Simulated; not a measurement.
Frontier orbitals of C3H9Al, SMILES `C[CH2][AlH][CH3]`.

Total charge 0; spin multiplicity 1. Geometry: relaxed with PBE0-D4/def2-TZVP. It is one conformer, not always the lowest. Basis def2-TZVPP, the Gaussian-basis code of the program.

Orbital energies of one run (eV). Highest occupied ones, from the top: -7.46, -8.06, -9.74, -10.20, -10.76, -11.13, -11.22, -12.06, -12.40, -17.41, -19.45, -21.46, -74.22, -74.24. Empty: -0.63, 0.80, 1.67, 2.46, 3.02, 3.32.

Q: Which functional gave them?
A. r2SCAN0
B. CAM-B3LYP
C. LDA (SPW92)
D. BLYP

A: A. HOMO energies: r2SCAN0 -7.46, LDA (SPW92) -6.15, CAM-B3LYP -8.67, BLYP -5.95 eV.

Wall-clock time of a run on this molecule: PBE0-D4/def2-TZVP vibrational analysis, 2 min. It ran on 4 threads of Intel Xeon at 2.8 GHz. Shared host; development build.
